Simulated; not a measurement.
PBE-D3(BJ) against CCSD(T) for TaH4, multiplicity 2. Each level is taken at its own relaxed geometries (where no basis is named, def2-TZVP with def2 ECPs; no orbitals frozen; DFT functionals carry a dispersion term only where D3 is named).

The structure compared is the lowest at CCSD(T) among those that both levels reach and that pass the checks made (modes over 15 cm⁻¹, clear bonding, no singlet with degenerate open orbitals and, where defined, T1 under 0.022 for singlets or 0.03 for open shells and <S²> within 0.1 of the pure value). Its geometry at PBE-D3(BJ):

```xyz
5

Ta     0.0000     0.0000     0.0000
H      0.0441     0.0000     1.7763
H      1.6894     0.0000    -0.5506
H     -0.8668     1.4249    -0.6129
H     -0.8668    -1.4249    -0.6129
```
Charge 0, spin multiplicity 2.

| quantity | HF | PBE-D3(BJ) | PBE0-D3(BJ) | MP2 | CCSD(T) |
|---|---|---|---|---|---|
| mean Ta–H bond (Å) | 1.793 | 1.777 | 1.771 | 1.769 | (withheld) |
| highest mode (cm⁻¹) | 1945 | 1859 | 1908 | 1971 | (withheld) |
| harmonic zero-point energy (kcal/mol) | 14.80 | 14.42 | 14.64 | 14.99 | (withheld) |

Q: Estimate the withheld CCSD(T) values from the levels shown.

A: 
- mean Ta–H bond (Å), CCSD(T): 1.780
- highest mode (cm⁻¹), CCSD(T): 1925
- harmonic zero-point energy (kcal/mol), CCSD(T): 14.62

PBE-D3(BJ) − CCSD(T): mean Ta–H bond (Å) -0.003; highest mode (cm⁻¹) -67; harmonic zero-point energy (kcal/mol) -0.21.

From some starts the two end differently, for example:
- square pyramidal with the centre at the apex: PBE-D3(BJ) gives same bonds, tetrahedral (D2d minimum, after following an imaginary mode); CCSD(T) gives same bonds, square pyramidal with the centre at the apex (C4v minimum, +18.5 kcal/mol above the structure compared). CCSD(T) reaches the first structure from another start.

The ab initio and DFT runs are unrestricted. Only some starts were tried; other isomers or loose complexes may lie lower. Modes are matched by rank, not by symmetry. 

CCSD(T) is a level with limits of its own, so these are differences from it and not errors. Differences are taken before rounding.
Like structures have the same bonds, angles within 12° and torsions within 30°; open shells and d-metal species must also agree within 0.045 Å and 12 % in the top mode, and such a diatomic may not be both longer by over 0.015 Å and stiffer by over 3 % at one level, to screen out the grossest mismatches of electronic state.
Spin–orbit coupling is left out, which matters for heavy atoms. The multiplicity was held at 2; other spin states were not compared, and one may lie lower.
CCSD(T): Frozen orbitals beyond the core potentials: 0.
Bonds are judged by distance (1.2 times the sum of covalent radii, 1.32 for bridging hydrogen, 1.5 where pieces are held stiffly; atoms across a flat four-ring of two O, N, S or halogen bridges, and doubly bridged s-block atoms, are not joined).
